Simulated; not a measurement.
[closo-1-(CN)B5H4]2- (CH4B5N²⁻): single points at one geometry.

```yaml
crystal:
  periodic: [false, false, false]
  atoms:
    - {symbol: B, position_ang: [-0.114304, 0.445378, 1.026926]}
    - {symbol: B, position_ang: [0.412691, -1.041051, 0.109824]}
    - {symbol: B, position_ang: [0.552603, 0.510815, -0.510361]}
    - {symbol: B, position_ang: [-1.035590, -0.957439, 0.956570]}
    - {symbol: B, position_ang: [-1.019693, -0.071311, -0.470269]}
    - {symbol: C, position_ang: [1.476430, 1.365005, -1.364171]}
    - {symbol: N, position_ang: [2.190810, 2.025525, -2.024474]}
    - {symbol: H, position_ang: [0.043815, 1.232852, 1.952971]}
    - {symbol: H, position_ang: [1.184278, -1.983040, -0.031540]}
    - {symbol: H, position_ang: [-1.776267, -1.642003, 1.641291]}
    - {symbol: H, position_ang: [-1.914761, 0.115289, -1.286787]}
basis:
  gaussian: {orbitals: def2-TZVPD, initial_orbitals: start.molden}
total_charge: -2
hamiltonian: {xc: lda}
scf: {omitted_lower_state_checks: [starts]}
output: {orbitals: {seedname: orbitals}}
```

The file start.molden holds the orbitals of an earlier run on this structure, at another level or in another basis.

```sh
$ dft run in.yaml --threads 4 --pin off --events-out ev --progress --plain --max-ram 4787MiB
```

It prints (some lines left out):

```
Functional definition: SPW92
1382 factors; their error is unknown
mean field evaluation 1: about -5913.7460 eV, gradient 3.9e1 eV
mean field evaluation 2: about -5914.3003 eV, gradient 7.3e-1 eV
mean field evaluation 4: about -5914.2832 eV, gradient 3.3e-1 eV
mean field evaluation 8: about -5914.2834 eV, gradient 2.0e-5 eV
mean field -5914.28340274 eV, -217.3459062055 hartree, gradient 2.0e-5 eV, S^2 0.000000; 0 other end points of the search recorded, 0 dependent functions left out
reference -5914.28346460 eV, -217.3459084786 hartree; 22, 22 occupied and 273, 273 virtual orbitals, 1382 factors
Total energy: -5914.28346460 eV, -217.3459084786 hartree
Checks for a lower state left out: starts
```

Run time 1.9 s (4 threads of Arm Neoverse V2 on a shared host).

Geometry: PBE0-D4/def2-SVPD.

A multiply charged anion in the gas phase is held together partly by the finite basis. The highest occupied level of the charge -2 singlet lies above zero (up to 3.87 eV). The electron is either unbound and held by the finite basis, or the level is raised by self-interaction error.
